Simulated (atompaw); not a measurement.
# PBE PAW (atompaw) dataset for phosphorus, scalar-relativistic all-electron reference.

- Element: P (Z = 15)
- Generator: atompaw 4.2.0.5
- Type: PAW
- Functional: PBE
- Relativity: scalar-relativistic
- Frozen core: [Ne]
- Valence charge: 5
- Reference configuration: 3s2 3p3
- Partial waves: 3s (bound): rc 2.15 bohr; 3s channel at 0.15 Ry: rc 2.15 bohr; 3p (bound): rc 1.95 bohr; 3p channel at 3.55 Ry: rc 1.95 bohr; 3d channel at 0.35 Ry: rc 2.15 bohr; 3d channel at 1.3 Ry: rc 2.15 bohr
- Local potential: vpsmatchnc scheme with l = 3 at 1 Ry, radius 1.55 bohr
- Core correction: smooth core density matched at 1.50 bohr
- Augmentation charge: sinc compensation charge, radius 2.05 bohr; PAW radius 2.15 bohr; waves and projectors: custom rrkj gramschmidtortho

All-electron outer shells of the reference configuration (PBE, scalar-relativistic, ld1.x):

```tsv
shell	level (eV)	outermost node (bohr)	outermost maximum (bohr)
2s	-173.99	0.14	0.42
2p	-124.49	–	0.36
3s	-13.97	0.65	1.58
3p	-5.51	0.64	1.83
```

Results:

| Quantity | Value |
| --- | --- |
| Cutoffs needed | 12 Ry and 18 Ry (the cutoffs (Ry, on a coarse ladder) from which the occupation-weighted sum of valence levels, in a spherical-Bessel basis at the reference potential, stays within 10 and 1 mRy of its value at 400 Ry) |
| Ghost test | no extra level below or beside the all-electron valence levels (s, p, d, f tested) (spherical-Bessel basis up to 400 Ry, 20 bohr box) |
| Lowest eigenvalue of the overlap operator | 0.23 (s channel) |
| Overlap eigenvalues printed by atompaw (projector basis) | 0.00228, 0.0656, 0.598, 1.43, 4.69, 1.07e+07 |
| Share of each valence orbital outside the PAW sphere | 3s 31 %, 3p 51 % |

Generation and tests took about 1.9 s on one core of a shared server CPU.
